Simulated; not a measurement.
Program: an electronic-structure code.

Input file:

```yaml
accuracy: low
crystal:
  lattice:
    - [7.3, 0.0, 0.0]
    - [-3.65, 6.321985, 0.0]
    - [0.0, 0.0, 14.9]
  atoms:
    - { symbol: Hf, position: [0.03047057, 0.06210986, 0.15318221] }
    - { symbol: S, position: [0.37468194, 0.2051933, 0.24653424] }
    - { symbol: S, position: [0.26021738, 0.40932249, 0.04820714] }
    - { symbol: Hf, position: [-0.00020902, 0.52448872, 0.12318613] }
    - { symbol: S, position: [0.30439239, 0.70735578, 0.23806355] }
    - { symbol: S, position: [0.19129332, 0.90682093, 0.03879698] }
    - { symbol: Hf, position: [0.50399588, 0.03018139, 0.13988396] }
    - { symbol: S, position: [0.86165503, 0.24009613, 0.24109823] }
    - { symbol: S, position: [0.67298715, 0.39167122, 0.04880517] }
    - { symbol: Hf, position: [0.54952715, 0.57930623, 0.18921296] }
    - { symbol: S, position: [0.95442974, 0.75243953, 0.23752361] }
    - { symbol: S, position: [0.69411858, 0.8676322, 0.07655192] }
    - { symbol: "N", position: [0.61456452, 0.63180151, 0.32858616], spin: 1.0 }
    - { symbol: H, position: [0.74526626, 0.75859386, 0.34932074] }
    - { symbol: H, position: [0.60452468, 0.51730238, 0.3713834] }
magnetization:
  spin_polarized: true
basis:
  ecutwfc: 420.0
kpoints:
  mp_grid: { grid: [2, 2, 1] }
hamiltonian:
  xc: pbe
scf:
  occupations: { method: fermi_dirac, width: 0.02 }
  lower_state_search: "off"
  max_iter: 84
md:
  timestep: 10.0
  n_steps: 25
  ensemble: nvt_langevin
  temperature: 1050.0
  initial_velocities: maxwell_boltzmann
  seed: 601464
  friction: 0.01
```

Launched with:

```bash
$ dft run input.yaml --threads 4 --pin off --max-ram 10240MiB --backend cpu --events-out ev --progress --plain --runs-dir out
```

Problem. Is this a sound run?

Solution. The time step is many times too long. The program accepted the input, but its numbers aren't properties of this system. The calculation hadn't finished when its time ran out.

```
md step     0: t =     0.00 fs  T =   980.0 K  F+E_penalty+E_count = -70533.62238031 eV  E_kin = 1.900122 eV  (27 SCF iters)
md step     1: t =    10.00 fs  T =  2337.9 K  F+E_penalty+E_count = -70532.48997055 eV  E_kin = 4.532890 eV  (15 SCF iters)
md step     2: t =    20.00 fs  T = 12062.5 K  F+E_penalty+E_count = -70525.95920795 eV  E_kin = 23.387968 eV  (18 SCF iters)
md step     3: t =    30.00 fs  T = 20009.2 K  F+E_penalty+E_count = -70525.02466508 eV  E_kin = 38.795790 eV  (20 SCF iters)
md step     4: t =    40.00 fs  T = 17220.4 K  F+E_penalty+E_count = -70524.61306749 eV  E_kin = 33.388595 eV  (24 SCF iters)
md step     5: t =    50.00 fs  T = 15843.0 K  F+E_penalty+E_count = -70525.85681809 eV  E_kin = 30.718054 eV  (13 SCF iters)
md step     6: t =    60.00 fs  T = 13179.0 K  F+E_penalty+E_count = -70525.52382860 eV  E_kin = 25.552776 eV  (17 SCF iters)
md step     7: t =    70.00 fs  T = 14108.2 K  F+E_penalty+E_count = -70525.35903807 eV  E_kin = 27.354453 eV  (23 SCF iters)
md step     8: t =    80.00 fs  T = 11338.8 K  F+E_penalty+E_count = -70526.40563788 eV  E_kin = 21.984782 eV  (16 SCF iters)
md step     9: t =    90.00 fs  T = 11549.6 K  F+E_penalty+E_count = -70521.88433681 eV  E_kin = 22.393601 eV  (19 SCF iters)
md step    10: t =   100.00 fs  T = 182687890.2 K  F+E_penalty+E_count = -70248.61654969 eV  E_kin = 354213.547373 eV  (54 SCF iters)
md step    11: t =   110.00 fs  T = 597828709.6 K  F+E_penalty+E_count = -70506.52497582 eV  E_kin = 1159130.075414 eV  (40 SCF iters)
md step    12: t =   120.00 fs  T = 488956183.1 K  F+E_penalty+E_count = -70511.07681301 eV  E_kin = 948037.135643 eV  (50 SCF iters)
md step    13: t =   130.00 fs  T = 308831191.1 K  F+E_penalty+E_count = -70339.60089759 eV  E_kin = 598792.791408 eV  (36 SCF iters)
```

Run time: the PBE dynamics run behind this (15 atoms in its input) was stopped at its time limit after 4.2 min of wall time on 4 threads of AMD EPYC 9R45 (Zen 5), with a peak memory of 2.4 GiB. The host was shared with other jobs. The program was a development build.
